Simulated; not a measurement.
Two members of one family (Series Mo(O)2X2), computed with an electronic-structure code in the gas phase; def2 core potentials for Mo, no spin–orbit coupling. A negative affinity means that the extra electron isn't bound at that geometry and level; within about 0.2 eV of zero the sign isn't settled. Binding counts from free atoms in the multiplicity of their measured ground term, without zero-point energy. Sets without diffuse functions give affinities that are too small. Names give formal oxidation states. A dash marks a value that wasn't run or was left out as unsound. The structures are stationary points that may keep the symmetry of their start. Remarks come from the PBE and PBE0 runs and from stability tests at other levels; not every state was tested. A HOMO above zero means that the electron is unbound at that level and held by the basis, or that self-interaction error raises the level; the energy of removing that electron tells which. HOMO above LUMO (over both spins in singlets and doublets, within one spin in higher multiplets; at PBE or PBE0), or a gap under 0.15 eV within one spin, warns that the state may not be the lowest or that an electron is smeared out.

First: MoO2(OtBu)2 (singlet, charge 0, PBE-D4/def2-SVP geometry).

```xyz
31

Mo   -0.443   -0.573   -0.384
O    -1.440   -0.594   -1.771
O    -0.436   -2.169    0.227
O    -1.113    0.610    0.893
C    -2.208    0.702    1.839
C    -2.022   -0.391    2.896
C    -2.108    2.102    2.454
C    -3.523    0.523    1.070
H    -2.842   -0.358    3.640
H    -2.021   -1.396    2.425
H    -1.059   -0.257    3.429
H    -1.128    2.234    2.954
H    -2.908    2.255    3.204
H    -2.207    2.878    1.669
H    -3.578   -0.484    0.609
H    -3.608    1.278    0.263
H    -4.391    0.639    1.750
O     1.285   -0.037   -0.835
C     2.366   -0.416   -1.723
C     1.853   -0.341   -3.166
C     3.482    0.604   -1.473
C     2.812   -1.836   -1.356
H     2.660   -0.602   -3.879
H     1.011   -1.044   -3.322
H     1.497    0.682   -3.399
H     3.129    1.629   -1.699
H     4.359    0.384   -2.114
H     3.805    0.571   -0.413
H     1.982   -2.557   -1.490
H     3.138   -1.879   -0.298
H     3.657   -2.156   -1.997
```

| level | HOMO (eV) | LUMO (eV) | gap (eV) | vertical IE (eV) | vertical EA (eV) | vertical triplet (eV) | binding per atom (eV) |
| --- | --- | --- | --- | --- | --- | --- | --- |
| PBE-D4/def2-SVP | -6.72 | -2.51 | 4.21 | 9.21 | -0.27 | 4.13 | 4.48 |
| PBE-D4/def2-TZVP | -6.80 | -2.60 | 4.21 | – | – | – | 4.43 |
| r2SCAN-D4/def2-TZVP | -7.15 | -2.58 | 4.57 | – | – | – | 4.31 |
| PBE0-D4/def2-SVP | -8.36 | -1.91 | 6.45 | 9.99 | 0.21 | 3.86 | 4.34 |
| PBE0-D4/def2-TZVP | -8.37 | -1.93 | 6.44 | – | – | – | 4.29 |

Metal–donor distances: 4 × O 1.71 to 1.87 Å. Remarks: gap within one spin near zero at PBE or PBE0 (+1 doublet), HOMO above zero (-1 doublet).

Second: MoO2(NHtBu)2 (singlet, charge 0, PBE-D4/def2-SVP geometry).

```csv
atom,x (Å),y (Å),z (Å)
Mo1,-0.0268,1.5496,0.7962
O2,1.4053,1.1340,1.6421
O3,-0.6466,3.1028,1.1486
N4,-1.4500,0.3001,1.2687
C5,-1.4910,-1.0567,1.8493
C6,-1.6160,-0.9412,3.3833
C7,-2.7178,-1.7874,1.2703
C8,-0.2103,-1.8217,1.4851
H9,-2.3813,0.7362,1.2955
H10,-1.6879,-1.9419,3.8581
H11,-0.7325,-0.4180,3.8027
H12,-2.5210,-0.3643,3.6626
H13,-3.6564,-1.2507,1.5215
H14,-2.7983,-2.8133,1.6839
H15,-2.6446,-1.8605,0.1668
H16,0.6917,-1.2893,1.8475
H17,-0.1269,-1.9464,0.3866
H18,-0.2233,-2.8305,1.9438
N19,0.3247,1.5465,-1.1237
C20,1.3656,0.9596,-1.9930
C21,1.9356,-0.3110,-1.3461
C22,0.7156,0.6102,-3.3452
C23,2.4900,1.9965,-2.1955
H24,-0.2202,2.2530,-1.6357
H25,2.7353,-0.7385,-1.9833
H26,2.3660,-0.0935,-0.3490
H27,1.1449,-1.0801,-1.2275
H28,-0.1065,-0.1219,-3.2075
H29,1.4602,0.1740,-4.0408
H30,0.2942,1.5161,-3.8310
H31,2.9621,2.2473,-1.2231
H32,2.0899,2.9327,-2.6352
H33,3.2761,1.6084,-2.8760
```

Task: Estimate the same table for the second.

Result: 
| level | HOMO (eV) | LUMO (eV) | gap (eV) | vertical IE (eV) | vertical EA (eV) | vertical triplet (eV) | binding per atom (eV) |
| --- | --- | --- | --- | --- | --- | --- | --- |
| PBE-D4/def2-SVP | -5.40 | -2.49 | 2.91 | 7.87 | -0.34 | 3.41 | 4.36 |
| PBE-D4/def2-TZVP | -5.49 | -2.58 | 2.91 | – | – | – | 4.32 |
| r2SCAN-D4/def2-TZVP | -5.75 | -2.51 | 3.23 | – | – | – | 4.19 |
| PBE0-D4/def2-SVP | -6.70 | -1.74 | 4.96 | 8.18 | 0.05 | 3.35 | 4.24 |
| PBE0-D4/def2-TZVP | -6.74 | -1.77 | 4.97 | – | – | – | 4.19 |

Metal–donor distances: 2 × O 1.71 Å, 2 × N 1.95 Å. Remarks: HOMO above zero (-1 doublet), gap within one spin near zero at PBE or PBE0 (triplet).

Wall-clock times with 31 to 33 atoms in the input: PBE-D4/def2-TZVP single point (2 runs), 9.5 to 16 s each; PBE-D4/def2-SVP single point (8 runs), 5 to 48 s each; r2SCAN-D4/def2-TZVP single point (2 runs), 16 to 29 s each; PBE0-D4/def2-SVP single point (8 runs), 9.5 s to 4.2 min each; PBE0-D4/def2-TZVP single point (2 runs), 38 to 62 s each; PBE-D4/def2-SVP relaxation (2 runs), 61 to 73 s each. They ran on 4 threads of Arm Neoverse V1 or Intel Xeon Platinum 8488C. Launch command: `dft run in.yaml --threads 4 --pin off --events-out ev --progress --plain --max-ram 6963MiB`. Each time covers all that its run computed. The hosts were shared with other jobs. The program was a development build.
